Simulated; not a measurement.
Reactions of `[BH2][GaH][CH2][SiH2]F`.

Computed with an electronic-structure code on PBE0-D4/def2-TZVP structures; ΔE is electronic, products minus reactants. CCSD(T)/CBS adds triple-zeta CCSD(T) − MP2 to the extrapolated MP2 energy (def2 sets, frozen cores). This one scheme is used for every species. Functionals use def2-TZVPP. For Ga outer-core shells are correlated without core-valence functions, which leaves a few kJ/mol of doubt a bond. Scalar relativity is left out up to krypton. Each species was taken in one conformer, which may not be the lowest.

```csv
reaction,ωB97X-V (kcal/mol),B2PLYP (kcal/mol),r2SCAN-D4 (kcal/mol),CCSD/CBS(def2) (kcal/mol)
`[BH2][GaH][CH2][SiH2]F` + H–F → `[BH2][GaH][F]` + `C[SiH2]F`,-24.9,-26.3,-23.2,-22.6
`[BH2][GaH][CH2][SiH2]F` + `O[SiH](O)O` → `O[SiH](O)O[SiH2]F` + `[BH2][GaH][CH3]`,-24.6,-26.7,-23.6,-26.6
`[BH2][GaH][CH2][SiH2]F` + H–F → `F[SiH2]F` + `[BH2][GaH][CH3]`,-30.7,-33.3,-30.1,-31.6
`[BH2][GaH][CH2][SiH2]F` + H₂O → `OC[SiH2]F` + `[BH2][GaH2]`,27.7,28.1,30.1,30.8
`[BH2][GaH][CH2][SiH2]F` → `[BH2][GaH][CH3]` + `F[SiH]`,56.1,51.4,59.5,53.0
`[BH2][GaH][CH2][SiH2]F` + `CCO` → `[BH2][GaH][O]CC` + `C[SiH2]F`,-15.8,-17.7,-14.7,-15.9
`[BH2][GaH][CH2][SiH2]F` → `F[CH]([GaH2])B[SiH3]`,48.1,49.2,43.4,52.2
`[BH2][GaH][CH2][SiH2]F` + H₂O → `[BH2][GaH][OH]` + `C[SiH2]F`,-15.5,-17.5,-14.5,-14.7
`[BH2][GaH][CH2][SiH2]F` + H₂ → `[BH2][GaH2]` + `C[SiH2]F`,-4.3,-5.4,-2.3,-4.4
`[BH2][GaH][CH2][SiH2]F` + HCl → `F[SiH2]Cl` + `[BH2][GaH][CH3]`,-19.2,-20.9,-18.7,-20.1
```

Give the CCSD(T)/CBS values in the same order. (An estimate is asked.)

Computed: -21.0, -25.1, -30.0, 32.1, 54.4, -15.1, 49.4, -13.6, -2.2, -19.0 kcal/mol.

Largest T1 diagnostic: 0.015, for `F[SiH]`.

Wall-clock times of runs on species here (2 to 13 atoms): PBE0-D4/def2-TZVPP single point (19 runs), 0.05 to 5.5 s each on 2 to 4 threads, plus one NVIDIA H100 GPU for one of the runs; PBE0-D4/def2-TZVP vibrational analysis (17 runs), 0.15 s to 4 min each on 2 to 4 threads. They ran on various AMD EPYC and Arm Neoverse processors (where recorded). Some hosts and some GPUs were shared with other jobs. The program was a development build.
